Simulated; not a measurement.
Reactions of C₂H₅FGeO₂Si (`[OH][GeH2][C]#C[SiH](O)F`).

Program: an electronic-structure code. Geometries: PBE0-D4/def2-TZVP. ΔE: electronic, gas phase. CBS: MP2 limit from def2 TZ/QZ plus the TZ coupled-cluster correction, frozen cores. This one scheme is used for every species. DFT in def2-TZVPP. def2 core potentials past Kr. For Ge, Se, Te outer-core shells are correlated without core-valence functions, which leaves a few kJ/mol of doubt a bond. Scalar relativity is left out up to krypton. Each species was taken in one conformer, which may not be the lowest.

```json
{"reaction": "`[OH][GeH2][C]#C[SiH](O)F` + H₂Se → `[OH][GeH2][SeH]` + `C#C[SiH](O)F`", "CCSD(T)/CBS(def2) (kJ/mol)": "?"}
{"reaction": "`[OH][GeH2][C]#C[SiH](O)F` + `C[SiH](N)O` → `C[Si@H](O)N[Si@@H](O)F` + `C#[C][GeH2][OH]`", "CCSD(T)/CBS(def2) (kJ/mol)": "-45"}
{"reaction": "`[OH][GeH2][C]#C[SiH](O)F` + CH₃OH → `C[O][GeH2][OH]` + `C#C[SiH](O)F`", "CCSD(T)/CBS(def2) (kJ/mol)": "?"}
{"reaction": "`[OH][GeH2][C]#C[SiH](O)F` + H₂Te → `O[SiH](F)[TeH]` + `C#[C][GeH2][OH]`", "CCSD(T)/CBS(def2) (kJ/mol)": "-12"}
{"reaction": "`[OH][GeH2][C]#C[SiH](O)F` + H₂ → `C#C[SiH](O)F` + `[OH][GeH3]`", "CCSD(T)/CBS(def2) (kJ/mol)": "5"}
{"reaction": "`[OH][GeH2][C]#C[SiH](O)F` + `N[SiH](O)Cl` → `[OH][GeH2][NH][SiH](O)Cl` + `C#C[SiH](O)F`", "CCSD(T)/CBS(def2) (kJ/mol)": "-17"}
{"reaction": "`[OH][GeH2][C]#C[SiH](O)F` + H₂Te → `[OH][GeH2][TeH]` + `C#C[SiH](O)F`", "CCSD(T)/CBS(def2) (kJ/mol)": "-51"}
{"reaction": "`[OH][GeH2][C]#C[SiH](O)F` → `C#[C][GeH2][OH]` + `O[Si]F`", "CCSD(T)/CBS(def2) (kJ/mol)": "?"}
{"reaction": "`[OH][GeH2][C]#C[SiH](O)F` + H₂ → `C#[C][GeH2][OH]` + `O[SiH2]F`", "CCSD(T)/CBS(def2) (kJ/mol)": "29"}
{"reaction": "`[OH][GeH2][C]#C[SiH](O)F` + `[OH][GeH3]` → `O[SiH](F)[O][GeH3]` + `C#[C][GeH2][OH]`", "CCSD(T)/CBS(def2) (kJ/mol)": "-96"}
```

Question: Fill in the missing values. (An estimate is asked.)

Answer: Computed: `[OH][GeH2][C]#C[SiH](O)F` + H₂Se → `[OH][GeH2][SeH]` + `C#C[SiH](O)F`: -45.9 kJ/mol; `[OH][GeH2][C]#C[SiH](O)F` + CH₃OH → `C[O][GeH2][OH]` + `C#C[SiH](O)F`: -17.1 kJ/mol; `[OH][GeH2][C]#C[SiH](O)F` → `C#[C][GeH2][OH]` + `O[Si]F`: +184.5 kJ/mol.

Largest T1 diagnostic: 0.015, for `O[Si]F`.

Wall-clock times of runs on species here (2 to 15 atoms): PBE0-D4/def2-TZVPP single point (19 runs), 0.05 to 4.4 s each on 2 to 4 threads, plus one NVIDIA H100 GPU for 3 of the runs; CCSD(T)/def2-TZVPP single point (19 runs), 0.1 s to 2.4 min each on 2 to 4 threads, plus one NVIDIA H100 GPU for 3 of the runs; PBE0-D4/def2-TZVP relaxation (19 runs), 0.15 to 76 s each on 2 to 4 threads, plus one NVIDIA H100 GPU for 3 of the runs; PBE0-D4/def2-TZVP vibrational analysis (16 runs), 0.15 s to 2.5 min each on 2 to 4 threads. They ran on various AMD EPYC, Arm Neoverse and Intel Xeon processors (where recorded). Some hosts and some GPUs were shared, so the times are rough. The program was a development build.
